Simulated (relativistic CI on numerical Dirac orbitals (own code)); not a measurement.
Slater and spin-orbit integrals, Ra⁸⁺

Computed by Dirac-Coulomb-Breit CI, KLI orbitals optimised for each configuration, QED by a radiative potential, unscaled Slater integrals (own radial code, finite nucleus).

Slater integrals F^k, G^k are unscaled and averaged over j, outside the closed core [Xe] 4f14; ζ comes from projecting the Hamiltonian with its Breit term on Σ l·s of the shell.

- 5d10 6s 6p: G^1(6s,6p) = 76570, ζ(6p) = 45457 cm⁻¹; <r>(6s) = 1.534, <r^2>(6s) = 2.611, <r>(6p) = 1.76, <r^2>(6p) = 3.439 (bohr units).
- 5d10 6s 6d: G^2(6s,6d) = 31920, ζ(6d) = 3937.7 cm⁻¹; <r>(6s) = 1.528, <r^2>(6s) = 2.592, <r>(6d) = 2.183, <r^2>(6d) = 5.298 (bohr units).
- 5d10 6s 5f: G^3(6s,5f) = 46540, ζ(5f) = 807.87 cm⁻¹; <r>(6s) = 1.538, <r^2>(6s) = 2.622, <r>(5f) = 1.428, <r^2>(5f) = 2.351 (bohr units).

In this model ζ of a weakly bound d, f or g electron outside closed shells comes out too small, for d by up to a factor of two or three and at times with the wrong sign; that of an outer p electron is too small as well.

Averages of the first 10 configurations, taken without configuration mixing, which lowers the lowest level and can move excited configurations by several eV; other configurations of the list can lie among them:

```json
{"Configuration": "5d10 6s2", "Parity": "even", "States": "1", "Average energy above the lowest level (eV)": "0.7"}
{"Configuration": "5d10 6s 6p", "Parity": "odd", "States": "12", "Average energy above the lowest level (eV)": "21.7"}
{"Configuration": "5d10 6s 6d", "Parity": "even", "States": "20", "Average energy above the lowest level (eV)": "49.3"}
{"Configuration": "5d10 6s 5f", "Parity": "odd", "States": "28", "Average energy above the lowest level (eV)": "38.8"}
{"Configuration": "5d10 6s 6f", "Parity": "odd", "States": "28", "Average energy above the lowest level (eV)": "74.4"}
{"Configuration": "5d9 6s2 5f", "Parity": "odd", "States": "140", "Average energy above the lowest level (eV)": "85.1"}
{"Configuration": "5d10 6p 6d", "Parity": "odd", "States": "60", "Average energy above the lowest level (eV)": "72.2"}
{"Configuration": "5d10 6s 6g", "Parity": "even", "States": "36", "Average energy above the lowest level (eV)": "93.5"}
{"Configuration": "5d10 6s 7s", "Parity": "even", "States": "4", "Average energy above the lowest level (eV)": "57.3"}
{"Configuration": "5d9 6s2 6p", "Parity": "odd", "States": "60", "Average energy above the lowest level (eV)": "67.7"}
```

Run time: the calculation behind this took 2.1 s (wall time) on one thread of Arm Neoverse V2. The host was shared with other jobs, which can slow a run.
